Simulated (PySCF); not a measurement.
Structure problem from calculated spectra and properties.

Elements present: C, F, H and O. Monoisotopic mass: 162.0292 u.

- Dipole: 1.89 D [CAM-B3LYP/def2-SVPD]
- Couplings: largest of the computed one-bond spin–spin couplings (means over like bonds): 19F–13C -342.3 (×3), 13C–1H +177.8, 13C–1H +177.0, 13C–1H +172.5, 13C–1H +171.0, 13C–1H +170.5 Hz [B3LYP/pcJ-1, spin–dipole term left out for some pairs]
- 13C NMR: chemical shifts (computed TMS as zero) by class: 140.2 (1 C), 136.5 (1 C), 130.7 (1 C), 124.8 (1 C), 123.4 (1 C), 114.6 (1 C), 63.1 (1 C) ppm [GIAO B97-2/pcSseg-2]
- UV, strongest line: among the 10 lowest singlet transitions: S5 at 6.43 eV (193 nm, f = 0.291) [TDDFT CAM-B3LYP/def2-SVPD]
- Rotational structure: rotational constants A, B, C: 1.856, 0.711, 0.564 GHz [PBE0-D3(BJ)/def2-SVP]
- NMR, other nuclei: isotropic shieldings of nuclei other than C and H, by class: 149 (1 O), 252 (3 F) ppm [GIAO B97-2/pcSseg-2]
- Polarisability: 96.9 au [CAM-B3LYP/def2-SVPD]
- Triplet: lowest triplet excitation (Tamm–Dancoff): 2.63 eV [TDA CAM-B3LYP/def2-SVPD]
- UV, first state: lowest singlet excitation: 4.09 eV (303 nm, f = 0.198) [TDDFT CAM-B3LYP/def2-SVPD]
- 1H NMR: chemical shifts (computed TMS as zero) by class: 6.58 (1 H), 6.00 (1 H), 5.94 (1 H), 3.80 (1 H), 3.67 (1 H) ppm [GIAO B97-2/pcSseg-2]

The electronic properties come from PySCF, for the isolated species, density fitting. Levels stand in brackets. The structure is a single PBE0-D3(BJ)/def2-SVP conformer in the gas phase; no vibrational or solvent corrections. NMR values are class means; diastereotopic atoms form classes of their own.

Question: Which formula fits the mass and the elements?

Answer: C7H5F3O (calculated 162.0292). No other formula that holds each of these elements comes within 0.0003 u with a fitting electron parity and a possible valence count.

Question: Propose a structure and show how it fits.

Answer: Numbering: `[CH2:1]=[CH:2][C:3]1=[C:4]([O:5][C:6]([F:7])([F:8])[F:9])[C:10]1=[CH2:11]`. Its formula, C7H5F3O, gives 4 degrees of unsaturation: 1 ring and 3 π bonds in the structure found. 7 carbons fall into 7 classes; from least to most shielded: vinylic carbon bearing oxygen [C4] (140.2 ppm), terminal =CH2 carbon [C1] (136.5 ppm), CF3 carbon [C6] (130.7 ppm), alkene CH carbon [C2] (124.8 ppm), fully substituted alkene carbon [C10] (123.4 ppm), fully substituted alkene carbon [C3] (114.6 ppm), terminal =CH2 carbon [C11] (63.1 ppm). Hydrogen classes from least to most shielded: 1 H on an alkene CH carbon, C2 (6.58 ppm), 1 H on a terminal =CH2 carbon, C1 (6.00 ppm), 1 H on a terminal =CH2 carbon, C1 (5.94 ppm), 1 H on a terminal =CH2 carbon, C11 (3.80 ppm), 1 H on a terminal =CH2 carbon, C11 (3.67 ppm). The other shieldings belong to: 149 ppm, ether oxygen [O5]; 252 ppm, fluorine of a CF3 group [F7/F8/F9]. The couplings run between: -342.3 Hz, fluorine of a CF3 group [F7] and CF3 carbon [C6] (with 2 like pairs); +177.8 Hz, terminal =CH2 carbon [C11] and its hydrogen; +177.0 Hz, terminal =CH2 carbon [C11] and its hydrogen; +172.5 Hz, terminal =CH2 carbon [C1] and its hydrogen; +171.0 Hz, terminal =CH2 carbon [C1] and its hydrogen; +170.5 Hz, alkene CH carbon [C2] and its hydrogen. S1 is mainly HOMO→LUMO (weight 0.97); the largest Löwdin shares of the orbital it empties are 0.34 on a terminal =CH2 carbon, 0.19 on a fully substituted alkene carbon, 0.12 on a fully substituted alkene carbon and 0.10 on the vinylic carbon bearing oxygen, of the orbital it fills 0.28 on a terminal =CH2 carbon, 0.20 on the alkene CH carbon, 0.15 on the vinylic carbon bearing oxygen and 0.14 on a fully substituted alkene carbon. By its constants the optimised geometry is an asymmetric top. Structure: `C=CC1=C(OC(F)(F)F)C1=C`. Computed isomers that give other values at the same levels: `Oc1ccc(C(F)(F)F)cc1` (rotational constant A: 2.847 GHz; this holds for the one conformer computed); `FC(F)(F)Oc1ccccc1` (rotational constant A: 2.851 GHz; this holds for the one conformer computed); `Oc1cccc(C(F)(F)F)c1` (rotational constant A: 2.139 GHz; this holds for the one conformer computed). The assignments are read from this structure; whether some other isomer fits the data as well wasn't checked.

The values belong to the conformer `[CH2:1]=[CH:2][C:3]1=[C:4]([O:5][C:6]([F:7])([F:8])[F:9])[C:10]1=[CH2:11]`: C1–C2–C3–C4 -179°, C3–C4–O5–C6 4°, C4–O5–C6–F7 -177°.

Wall-clock times with 16 atoms in the input: TDDFT CAM-B3LYP/def2-SVPD, 49 s on 2 threads; B3LYP/pcJ-1 indirect spin-spin coupling, 71 s on 2 threads; B97-2/pcSseg-2 NMR shielding, 77 s on 2 threads; PBE0-D3(BJ)/def2-SVP geometry optimisation (4 runs), 80 s to 5.5 min each on 1 to 2 threads. They ran on Arm Neoverse V1 or Intel Xeon 6975P-C (where recorded). The times give a sense of scale, and aren't a controlled comparison. Some hosts were shared, so the times are rough.
